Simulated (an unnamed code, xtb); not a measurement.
CHB2Si: which of two isomers lies lower

We compare X, `B1B2[Si]=C12`, a doublet, with Y, `B1=C2B[Si]12`, a doublet. Both are isolated molecules in the gas phase, relaxed with PBE0-D3(BJ)/pcseg-1.

Runs give these differences E(Y) − E(X): GFN2-xTB +3.40 kJ/mol; HF/STO-3G −9.76 kJ/mol (at GFN2-xTB geometries); r2SCAN-D4/def2-SVP −2.62 kJ/mol (at GFN2-xTB geometries).

Question: Estimate E(Y) − E(X) at the level CCSD(T)/def2-SVP.

Answer: Calculated at CCSD(T)/def2-SVP: E(Y) − E(X) = −6.19 kJ/mol, so structure Y lies lower.

How the difference moves with the method:

| level | geometry | E(Y) − E(X) (kJ/mol) | departure from the last row (kJ/mol) | job, with rough time for the two |
| --- | --- | --- | --- | --- |
| GFN2-xTB | GFN2-xTB | +3.40 | +9.58 | optimisation |
| HF/STO-3G | GFN2-xTB | −9.76 | −3.57 | single point, 0.32 s |
| r2SCAN-D4/def2-SVP | GFN2-xTB | −2.62 | +3.57 | single point, 2.7 s |
| PBE0-D3(BJ)/pcseg-1 | PBE0-D3(BJ)/pcseg-1 | −4.68 | +1.50 | optimisation, 25 s |
| HF/def2-SVP | PBE0-D3(BJ)/pcseg-1 | −7.33 | −1.15 | part of the CCSD(T) run |
| MP2/def2-SVP | PBE0-D3(BJ)/pcseg-1 | −15.88 | −9.69 | part of the CCSD(T) run |
| CCSD(T)/def2-SVP | PBE0-D3(BJ)/pcseg-1 | −6.19 |  | single point, 5.6 s |

As drawn, Y has 1 C=B, 1 B–Si, 1 C–Si in place of 1 B–B, 1 C=Si, 1 C–B.

GFN2-xTB puts the two in the other order. The largest departure from CCSD(T)/def2-SVP is that of MP2/def2-SVP, 9.69 kJ/mol.

With harmonic frequencies from PBE0-D3(BJ)/pcseg-1 (ideal gas, rigid rotor, one conformer each, 298.15 K, 1 atm): the zero-point term adds +1.11 kJ/mol; ΔH is −5.09 and ΔG −5.28 kJ/mol.

Open shells are spin-unrestricted, with notable spin contamination under HF/STO-3G. The correlated steps freeze 8 core orbitals. Codes used: unnamed code, xtb 6.7.1; the last row on 1 thread of Intel(R) Xeon(R) 6975P-C (Granite Rapids) on a shared host.

Wall-clock times with 5 atoms in the input: unnamed code (12 runs), 0.12 to 30 s each. They ran on one thread of Intel Xeon 6975P-C (Granite Rapids). The times give a sense of scale. The machines were shared with other jobs. The unnamed code was a development build.
